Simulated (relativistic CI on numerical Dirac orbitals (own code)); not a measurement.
Cm³⁴⁺: sensitivity of the levels to the model

Base calculation: Dirac-Coulomb-Breit CI, separate exchange-only KLI orbitals for each configuration, model QED (radiative potential, 1s self-energy scaled to tabulated hydrogen-like ionisation energies), unscaled Slater integrals.

Configuration list (outside the closed core [Kr] 4d10): 4f14 5s2, 4f14 5s 5p, 4f14 5s 5d, 4f14 5s 5f, 4f13 5s2 5p, 4f14 5p 5d, 4f14 5s 5g, 4f13 5s2 5d, 4f14 5p2, 4f13 5p3, 4f13 5p2 5d, 4f14 5d2, 4f13 5p 5d2, 4f13 5d3, 4f14 5f2, 4f13 5p 5f2, 4f13 5d 5f2. Double excitations out of closed p, d and f shells are left out; levels of such configurations are missing from the list, as are those of other unlisted configurations, and high levels can miss mixing partners.

Variants: (1) only the first 3 configurations. Shifts of the energy above 4f14 5s2 1S_0, in cm⁻¹, for the lowest level and the first level of each name with at least 55 % of one term (blank where a level changes its place among those of its configuration and J or its character, or is not in the variant):

| Level | Base | Δ(1) |
| --- | --- | --- |
| 4f14 5s2 1S_0 | 0 | 0 |
| 4f14 5s 5p 3P°_0 | 547010 | -8176 |
| 4f14 5s 5p 3P°_1 | 591900 | -6247 |
| 4f14 5p2 3P_0 | 1245370 |  |
| 4f14 5s 5p 3P°_2 | 1331126 | -7528 |
| 4f14 5s 5p 1P°_1 | 1425141 | -1890 |
| 4f14 5p2 3P_1 | 1986846 |  |
| 4f14 5p2 1D_2 | 1996211 |  |
| 4f13 5s2 5p 3D_3 | 2119240 |  |
| 4f13 5s2 5p 3G_3 | 2238562 |  |
| 4f14 5s 5d 3D_1 | 2327114 | -8966 |
| 4f14 5s 5d 3D_2 | 2349125 | -11618 |
| 4f14 5s 5d 3D_3 | 2471199 | -9106 |
| 4f14 5s 5d 1D_2 | 2511980 | -8466 |

At this charge energies of transitions that change n are usually good to better than 1 %, and those within a shell (Δn = 0) to a few per cent.

Ionisation energy from the two ground configurations alone: base 1287.11 eV. The NIST ASD value (theoretical) is 1300 eV.

LS names give the leading component of a level, which can be under half, so a name can repeat, a term be missing and a line seem to break the LS rules.

Of two timed runs behind this, the shorter took 0.27 s of wall time and the longer 4.5 s, on one thread of Arm Neoverse N1. The hosts were shared, so the times are rough.
